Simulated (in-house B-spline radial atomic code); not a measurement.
Ionisation energies with and without relativity, with size and susceptibility from the Dirac run. Dirac energy differences include first-order Breit, QED and recoil terms. NIST's values go from ground level to ground level; the uncertainty of those that are theory runs from under 0.1 % in few-electron ions to several per cent in heavy many-electron ones. Computed with an all-electron radial atomic-structure program (B-spline basis): non-relativistic Hartree-Fock and Dirac-Hartree-Fock, averages of the configuration (point nuclei without relativity, finite nuclei with it).

For ions that NIST doesn't list, the configuration is carried over from the isoelectronic series.

Some pairs differ by more than the removed electron.

```json
{"ion": "Fr+", "configuration": "[Xe] 4f14 5d10 6s2 6p6", "configuration after": "[Xe] 4f14 5d10 6s2 6p5", "ionisation non-relativistic (eV)": "21.025", "ionisation Dirac Breit and QED (eV)": "21.497", "tabulated value (eV)": "22.4", "tabulated kind": "semi-empirical", "radius at density 0.001 (bohr)": "4.217", "diamagnetic susceptibility (10⁻⁶ cm³/mol)": "-51.99"}
{"ion": "Ra+", "configuration": "[Rn] 7s1", "configuration after": "[Xe] 4f14 5d10 6s2 6p6", "ionisation non-relativistic (eV)": "8.544", "ionisation Dirac Breit and QED (eV)": "9.436", "tabulated value (eV)": "10.14718", "tabulated kind": "measured", "radius at density 0.001 (bohr)": "4.824", "diamagnetic susceptibility (10⁻⁶ cm³/mol)": "-64.513"}
{"ion": "Ac+", "configuration": "[Rn] 7s2", "configuration after": "[Rn] 7s1", "ionisation non-relativistic (eV)": "9.565", "ionisation Dirac Breit and QED (eV)": "10.542", "tabulated value (eV)": "11.75", "tabulated kind": "semi-empirical", "radius at density 0.001 (bohr)": "5.243", "diamagnetic susceptibility (10⁻⁶ cm³/mol)": "-72.046"}
{"ion": "Th+", "configuration": "[Rn] 6d1 7s2", "configuration after": "[Rn] 5f1 6d1", "ionisation non-relativistic (eV)": "-", "ionisation Dirac Breit and QED (eV)": "11.928", "tabulated value (eV)": "12.1", "tabulated kind": "measured", "radius at density 0.001 (bohr)": "5.19", "diamagnetic susceptibility (10⁻⁶ cm³/mol)": "-72.912"}
{"ion": "Pa+", "configuration": "[Rn] 5f2 7s2", "configuration after": "[Rn] 5f2 6d1", "ionisation non-relativistic (eV)": "7.326", "ionisation Dirac Breit and QED (eV)": "11.390", "tabulated value (eV)": "11.9", "tabulated kind": "semi-empirical", "radius at density 0.001 (bohr)": "5.135", "diamagnetic susceptibility (10⁻⁶ cm³/mol)": "-69.835"}
{"ion": "U+", "configuration": "[Rn] 5f3 7s2", "configuration after": "[Rn] 5f4", "ionisation non-relativistic (eV)": "-", "ionisation Dirac Breit and QED (eV)": "12.580", "tabulated value (eV)": "11.6", "tabulated kind": "measured", "radius at density 0.001 (bohr)": "5.086", "diamagnetic susceptibility (10⁻⁶ cm³/mol)": "-68.635"}
{"ion": "Np+", "configuration": "[Rn] 5f4 6d1 7s1", "configuration after": "[Rn] 5f5", "ionisation non-relativistic (eV)": "4.642", "ionisation Dirac Breit and QED (eV)": "11.187", "tabulated value (eV)": "11.5", "tabulated kind": "semi-empirical", "radius at density 0.001 (bohr)": "4.81", "diamagnetic susceptibility (10⁻⁶ cm³/mol)": "-63.506"}
{"ion": "Pu+", "configuration": "[Rn] 5f6 7s1", "configuration after": "[Rn] 5f6", "ionisation non-relativistic (eV)": "9.214", "ionisation Dirac Breit and QED (eV)": "10.652", "tabulated value (eV)": "11.5", "tabulated kind": "semi-empirical", "radius at density 0.001 (bohr)": "4.626", "diamagnetic susceptibility (10⁻⁶ cm³/mol)": "-59.653"}
{"ion": "Am+", "configuration": "[Rn] 5f7 7s1", "configuration after": "[Rn] 5f7", "ionisation non-relativistic (eV)": "9.299", "ionisation Dirac Breit and QED (eV)": "10.800", "tabulated value (eV)": "11.7", "tabulated kind": "semi-empirical", "radius at density 0.001 (bohr)": "4.586", "diamagnetic susceptibility (10⁻⁶ cm³/mol)": "-58.606"}
{"ion": "Cm+", "configuration": "[Rn] 5f7 7s2", "configuration after": "[Rn] 5f8", "ionisation non-relativistic (eV)": "-", "ionisation Dirac Breit and QED (eV)": "10.530", "tabulated value (eV)": "12.4", "tabulated kind": "semi-empirical", "radius at density 0.001 (bohr)": "4.918", "diamagnetic susceptibility (10⁻⁶ cm³/mol)": "-63.96"}
{"ion": "Bk+", "configuration": "[Rn] 5f9 7s1", "configuration after": "[Rn] 5f9", "ionisation non-relativistic (eV)": "9.459", "ionisation Dirac Breit and QED (eV)": "11.091", "tabulated value (eV)": "11.9", "tabulated kind": "semi-empirical", "radius at density 0.001 (bohr)": "4.514", "diamagnetic susceptibility (10⁻⁶ cm³/mol)": "-56.6"}
{"ion": "Cf+", "configuration": "[Rn] 5f10 7s1", "configuration after": "[Rn] 5f10", "ionisation non-relativistic (eV)": "9.535", "ionisation Dirac Breit and QED (eV)": "11.237", "tabulated value (eV)": "12", "tabulated kind": "semi-empirical", "radius at density 0.001 (bohr)": "4.481", "diamagnetic susceptibility (10⁻⁶ cm³/mol)": "-55.64"}
{"ion": "Es+", "configuration": "[Rn] 5f11 7s1", "configuration after": "[Rn] 5f11", "ionisation non-relativistic (eV)": "9.609", "ionisation Dirac Breit and QED (eV)": "11.383", "tabulated value (eV)": "12.2", "tabulated kind": "semi-empirical", "radius at density 0.001 (bohr)": "4.45", "diamagnetic susceptibility (10⁻⁶ cm³/mol)": "-54.707"}
{"ion": "Fm+", "configuration": "[Rn] 5f12 7s1", "configuration after": "[Rn] 5f12", "ionisation non-relativistic (eV)": "9.681", "ionisation Dirac Breit and QED (eV)": "11.531", "tabulated value (eV)": "12.4", "tabulated kind": "semi-empirical", "radius at density 0.001 (bohr)": "4.42", "diamagnetic susceptibility (10⁻⁶ cm³/mol)": "-53.799"}
{"ion": "Md+", "configuration": "[Rn] 5f13 7s1", "configuration after": "[Rn] 5f13", "ionisation non-relativistic (eV)": "9.751", "ionisation Dirac Breit and QED (eV)": "11.679", "tabulated value (eV)": "12.4", "tabulated kind": "semi-empirical", "radius at density 0.001 (bohr)": "4.39", "diamagnetic susceptibility (10⁻⁶ cm³/mol)": "-52.916"}
{"ion": "No+", "configuration": "[Rn] 5f14 7s1", "configuration after": "[Rn] 5f14", "ionisation non-relativistic (eV)": "9.819", "ionisation Dirac Breit and QED (eV)": "11.830", "tabulated value (eV)": "12.93", "tabulated kind": "tabulated theory", "radius at density 0.001 (bohr)": "4.362", "diamagnetic susceptibility (10⁻⁶ cm³/mol)": "-52.055"}
{"ion": "Lr+", "configuration": "[Rn] 5f14 7s2", "configuration after": "[Rn] 5f14 7s1", "ionisation non-relativistic (eV)": "10.963", "ionisation Dirac Breit and QED (eV)": "13.086", "tabulated value (eV)": "14.54", "tabulated kind": "tabulated theory", "radius at density 0.001 (bohr)": "4.672", "diamagnetic susceptibility (10⁻⁶ cm³/mol)": "-56.736"}
{"ion": "Rf+", "configuration": "[Rn] 5f14 6d1 7s2", "configuration after": "[Rn] 5f14 7s2", "ionisation non-relativistic (eV)": "16.216", "ionisation Dirac Breit and QED (eV)": "12.842", "tabulated value (eV)": "14.35", "tabulated kind": "tabulated theory", "radius at density 0.001 (bohr)": "4.643", "diamagnetic susceptibility (10⁻⁶ cm³/mol)": "-57.615"}
{"ion": "Db+", "configuration": "[Rn] 5f14 6d2 7s2", "configuration after": "[Rn] 5f14 6d2 7s1", "ionisation non-relativistic (eV)": "11.854", "ionisation Dirac Breit and QED (eV)": "14.964", "tabulated value (eV)": "14", "tabulated kind": "tabulated theory", "radius at density 0.001 (bohr)": "4.579", "diamagnetic susceptibility (10⁻⁶ cm³/mol)": "-57.892"}
{"ion": "Sg+", "configuration": "[Rn] 5f14 6d3 7s2", "configuration after": "[Rn] 5f14 6d3 7s1", "ionisation non-relativistic (eV)": "12.238", "ionisation Dirac Breit and QED (eV)": "15.838", "tabulated value (eV)": "17.1", "tabulated kind": "semi-empirical", "radius at density 0.001 (bohr)": "4.503", "diamagnetic susceptibility (10⁻⁶ cm³/mol)": "-57.842"}
{"ion": "Bh+", "configuration": "[Rn] 5f14 6d4 7s2", "configuration after": "[Rn] 5f14 6d4 7s1", "ionisation non-relativistic (eV)": "12.592", "ionisation Dirac Breit and QED (eV)": "16.694", "tabulated value (eV)": "17.5", "tabulated kind": "semi-empirical", "radius at density 0.001 (bohr)": "4.424", "diamagnetic susceptibility (10⁻⁶ cm³/mol)": "-57.591"}
{"ion": "Hs+", "configuration": "[Rn] 5f14 6d5 7s2", "configuration after": "[Rn] 5f14 6d5 7s1", "ionisation non-relativistic (eV)": "12.922", "ionisation Dirac Breit and QED (eV)": "17.543", "tabulated value (eV)": "18.2", "tabulated kind": "semi-empirical", "radius at density 0.001 (bohr)": "4.344", "diamagnetic susceptibility (10⁻⁶ cm³/mol)": "-57.212"}
{"ion": "Mt+", "configuration": "[Rn] 5f14 6d6 7s2", "configuration after": "[Rn] 5f14 6d5 7s2", "ionisation non-relativistic (eV)": "-", "ionisation Dirac Breit and QED (eV)": "19.054", "tabulated value (eV)": "-", "tabulated kind": "-", "radius at density 0.001 (bohr)": "4.265", "diamagnetic susceptibility (10⁻⁶ cm³/mol)": "-56.748"}
{"ion": "Ds+", "configuration": "[Rn] 5f14 6d7 7s2", "configuration after": "[Rn] 5f14 6d6 7s2", "ionisation non-relativistic (eV)": "25.008", "ionisation Dirac Breit and QED (eV)": "20.286", "tabulated value (eV)": "-", "tabulated kind": "-", "radius at density 0.001 (bohr)": "4.189", "diamagnetic susceptibility (10⁻⁶ cm³/mol)": "-56.226"}
{"ion": "Rg+", "configuration": "[Rn] 5f14 6d9 7s1", "configuration after": "[Rn] 5f14 6d7 7s2", "ionisation non-relativistic (eV)": "-", "ionisation Dirac Breit and QED (eV)": "-", "tabulated value (eV)": "-", "tabulated kind": "-", "radius at density 0.001 (bohr)": "4.053", "diamagnetic susceptibility (10⁻⁶ cm³/mol)": "-54.282"}
{"ion": "Cn+", "configuration": "[Rn] 5f14 6d10 7s1", "configuration after": "[Rn] 5f14 6d9 7s1", "ionisation non-relativistic (eV)": "24.621", "ionisation Dirac Breit and QED (eV)": "21.068", "tabulated value (eV)": "-", "tabulated kind": "-", "radius at density 0.001 (bohr)": "3.984", "diamagnetic susceptibility (10⁻⁶ cm³/mol)": "-53.773"}
{"ion": "Fl+", "configuration": "[Rn] 5f14 6d10 7s2 7p1", "configuration after": "[Rn] 5f14 6d10 7s2", "ionisation non-relativistic (eV)": "12.159", "ionisation Dirac Breit and QED (eV)": "12.978", "tabulated value (eV)": "-", "tabulated kind": "-", "radius at density 0.001 (bohr)": "4.28", "diamagnetic susceptibility (10⁻⁶ cm³/mol)": "-59.21"}
{"ion": "Mc+", "configuration": "[Rn] 5f14 6d10 7s2 7p2", "configuration after": "[Rn] 5f14 6d10 7s2 7p1", "ionisation non-relativistic (eV)": "13.548", "ionisation Dirac Breit and QED (eV)": "14.543", "tabulated value (eV)": "-", "tabulated kind": "-", "radius at density 0.001 (bohr)": "4.465", "diamagnetic susceptibility (10⁻⁶ cm³/mol)": "-62.36"}
{"ion": "Lv+", "configuration": "[Rn] 5f14 6d10 7s2 7p3", "configuration after": "[Rn] 5f14 6d10 7s2 7p2", "ionisation non-relativistic (eV)": "14.938", "ionisation Dirac Breit and QED (eV)": "16.136", "tabulated value (eV)": "-", "tabulated kind": "-", "radius at density 0.001 (bohr)": "4.535", "diamagnetic susceptibility (10⁻⁶ cm³/mol)": "-64.529"}
{"ion": "Ts+", "configuration": "[Rn] 5f14 6d10 7s2 7p4", "configuration after": "[Rn] 5f14 6d10 7s2 7p3", "ionisation non-relativistic (eV)": "16.337", "ionisation Dirac Breit and QED (eV)": "17.766", "tabulated value (eV)": "-", "tabulated kind": "-", "radius at density 0.001 (bohr)": "4.545", "diamagnetic susceptibility (10⁻⁶ cm³/mol)": "-66.042"}
{"ion": "Og+", "configuration": "[Rn] 5f14 6d10 7s2 7p5", "configuration after": "[Rn] 5f14 6d10 7s2 7p4", "ionisation non-relativistic (eV)": "17.750", "ionisation Dirac Breit and QED (eV)": "19.439", "tabulated value (eV)": "-", "tabulated kind": "-", "radius at density 0.001 (bohr)": "4.524", "diamagnetic susceptibility (10⁻⁶ cm³/mol)": "-67.097"}
```

Run times: 119 timed runs behind this needed 0.11 to 3.8 s of wall time each (median 1.7 s), on one thread (processor not recorded).
